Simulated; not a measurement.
The same ligand exchange along the group F, Cl, Br.

Program: an electronic-structure code. Geometries: PBE0-D4/def2-TZVP. ΔE: electronic, gas phase. CCSD(T)/CBS adds triple-zeta CCSD(T) − MP2 to the extrapolated MP2 energy (def2 sets, frozen cores). DFT in def2-TZVPP. B3LYP here is the variant with VWN-RPA as its local correlation; programs differ in this. def2 core potentials past Kr. For Br, In outer-core shells are correlated without core-valence functions, which leaves a few kJ/mol of doubt a bond. Scalar relativity is left out up to krypton. Each species was taken in one conformer, which may not be the lowest.

| reaction | B3LYP-D4 (kcal/mol) | PBE-D4 (kcal/mol) | r2SCAN-D4 (kcal/mol) |
| --- | --- | --- | --- |
| `FC1([SiH3])O[SiH2]1` + `[OH][In]([F])[SH]` → `[F][In]([SH])[O][SiH3]` + `FC1O[SiH2]1` | -25.5 | -21.3 | -25.1 |
| `[SiH3]C1(Cl)O[SiH2]1` + `[OH][In]([SH])[Cl]` → `[SiH3][O][In]([SH])[Cl]` + `ClC1O[SiH2]1` | -23.5 | -19.5 | -23.0 |
| `[SiH3]C1(Br)O[SiH2]1` + `[OH][In]([SH])[Br]` → `[SiH3][O][In]([SH])[Br]` + `BrC1O[SiH2]1` | -23.1 | -19.1 | -22.5 |

Give the CCSD(T)/CBS values in the same order. (Estimate.)

The calculation gave: -26.5, -24.1, -23.3 kcal/mol.

Largest T1 diagnostic: 0.016, for `[OH][In]([F])[SH]`.

Wall-clock times of runs on species here (6 to 10 atoms): PBE-D4/def2-TZVPP single point (12 runs), 1.2 to 5.5 s each; PBE0-D4/def2-TZVP vibrational analysis (6 runs), 58 s to 4.4 min each. They ran on 2 to 4 threads of various AMD EPYC and Arm Neoverse processors. The hosts were shared with other jobs. The program was a development build.
